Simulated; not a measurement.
Isomers of C₄H₇ClSi, relaxed with PBE0-D4/def2-TZVP; electronic energies, one conformer each and not always the lowest. Functionals use def2-TZVPP; CBS adds triple-zeta CCSD(T) − MP2 to the MP2 limit of def2-TZVPP and def2-QZVPP.

(1) Order them by energy at frozen-core CCSD(T)/CBS, lowest first. (An estimate is asked.)
A. `C=C=C([SiH3])CCl`
B. `C=C1[SiH2]CC1Cl`
C. `C#C[Si](C)(C)Cl`

(2) How do B3LYP, B2PLYP, B3LYP-D4, PBE0-D4 place them (kJ/mol, against `C#C[Si](C)(C)Cl`)? (An estimate is asked.)

Results:

(1) C (0.0 kJ/mol), B (205.4 kJ/mol), A (267.5 kJ/mol).

(2) The calculation gave: 
```csv
isomer,B3LYP,B2PLYP,B3LYP-D4,PBE0-D4
`C=C1[SiH2]CC1Cl`,203.9,210.4,199.0,175.9
`C=C=C([SiH3])CCl`,243.1,259.3,242.9,243.9
```

B3LYP here is the variant with VWN-RPA as its local correlation; programs differ in this.

Wall times of runs on species here: PBE0-D4/def2-TZVP relaxation (3 runs), 12 to 34 s each. They ran on one NVIDIA H100 GPU, with 2 threads of AMD EPYC 7R13. Shared hosts and GPUs; development build.
